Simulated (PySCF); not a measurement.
Isomers of C9H7N, from PBE0-D3(BJ)/def2-SVP geometry optimisation, gas phase (PySCF 2.14.0). One conformer each, no zero-point energy, no frequencies.

Question: Which is lowest in electronic energy at this level?
A. `[N:1]#[C:2]/[CH:3]=[CH:4]\[c:5]1[cH:6][cH:7][cH:8][cH:9][cH:10]1` with C3–C4–C5–C6 2°: A = 3143, B = 869.7, C = 681.3 MHz, dipole 4.06 D
B. `c1ccc2cnccc2c1`: A = 3205, B = 1240, C = 894.3 MHz, dipole 2.50 D
C. `c1ccc2cccc-2nc1`: A = 2860, B = 1305, C = 896.3 MHz, dipole 2.23 D
D. `N#Cc1ccc2c(c1)CC2`: A = 3854, B = 887.1, C = 727.8 MHz, dipole 5.20 D
E. `C1[C@H]2C=C([C@@H](C=1)C=C2)C#N`: A = 2822, B = 1129, C = 1121 MHz, dipole 4.55 D
F. `c12cccc-1ccncc2`: A = 2973, B = 1251, C = 880.5 MHz, dipole 1.51 D

Answer: B. That is `C1=CC=C2C=NC=CC2=C1`, 29.8 kcal/mol below the next.

| SMILES | mapped SMILES | E (Eh) | relative (kcal/mol) | relative (kJ/mol) | dipole (D) |
| --- | --- | --- | --- | --- | --- |
| c1ccc2cnccc2c1 | [cH:1]1[cH:2][cH:3][c:4]2[cH:5][n:6][cH:7][cH:8][c:9]2[cH:10]1 | -401.18625 | 0.0 | 0.0 | 2.50 |
| N#C/C=C\c1ccccc1 | [N:1]#[C:2]/[CH:3]=[CH:4]\[c:5]1[cH:6][cH:7][cH:8][cH:9][cH:10]1 | -401.13877 | 29.8 | 124.7 | 4.06 |
| N#Cc1ccc2c(c1)CC2 | [N:1]#[C:2][c:3]1[cH:4][cH:5][c:6]2[c:7]([cH:8]1)[CH2:9][CH2:10]2 | -401.12724 | 37.0 | 155.0 | 5.20 |
| c1cc2ccnccc-2c1 | [cH:1]1[cH:2][c:3]2[cH:4][cH:5][n:6][cH:7][cH:8][c:9]-2[cH:10]1 | -401.12281 | 39.8 | 166.6 | 1.51 |
| c1ccc2cccc-2nc1 | [cH:1]1[cH:2][cH:3][c:4]2[cH:5][cH:6][cH:7][c:8]-2[n:9][cH:10]1 | -401.12258 | 40.0 | 167.2 | 2.23 |
| N#CC1=C[C@H]2C=C[C@@H]1C=C2 | [N:1]#[C:2][C:3]1=[CH:4][C@@H:5]2[CH:6]=[CH:7][C@H:8]1[CH:9]=[CH:10]2 | -401.07966 | 66.9 | 279.9 | 4.55 |

As drawn, the lowest has an aromatic ring, which the highest lacks; the highest has a C≡N group and a C=C bond outside aromatic rings, which the lowest lacks.

Cost: 6 timed runs behind this (PBE0-D3(BJ)/def2-SVP geometry optimisation; inputs of 17 atoms) took 43 s to 2.6 min of wall time each (median 62 s), on one thread of various AMD EPYC and Arm Neoverse processors (where recorded). Some hosts were shared, so the times are rough.
